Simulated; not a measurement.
(1) Predict a relaxed structure of cis-Mo(NH3)2(CO)4 (C4H6MoN2O4), charge 0, singlet, at PBE-D4/def2-SVP.

Results:

(1) 
Cartesian coordinates in Å:
```
Mo -0.148 -0.356 0.184
N -0.167 0.611 -1.954
H -1.079 0.390 -2.374
H 0.540 0.205 -2.579
H -0.067 1.634 -2.018
C -0.112 -1.111 1.992
O -0.090 -1.563 3.075
N 1.062 1.543 0.844
H 1.782 1.228 1.507
H 0.480 2.218 1.355
H 1.560 2.074 0.116
C -1.149 -1.927 -0.424
O -1.749 -2.868 -0.788
C 1.555 -1.398 -0.199
O 2.492 -2.074 -0.379
C -1.931 0.494 0.663
O -2.981 0.900 0.980
```
Point group C2 (tolerance 0.1 Å). The metal has 6 neighbours: N 2.35 Å, C 1.96 Å, N 2.35 Å, C 1.96 Å, C 2.03 Å, C 2.03 Å. This is one stationary point.

In the def2 sets Mo takes a core potential; there is no spin–orbit coupling.

Timing: the PBE-D4/def2-SVP relaxation behind this (17 atoms in its input) took 49 s of wall time on one NVIDIA H100 GPU, with 2 threads of AMD EPYC 7R13. The host and GPU were shared with other jobs. The program was a development build.
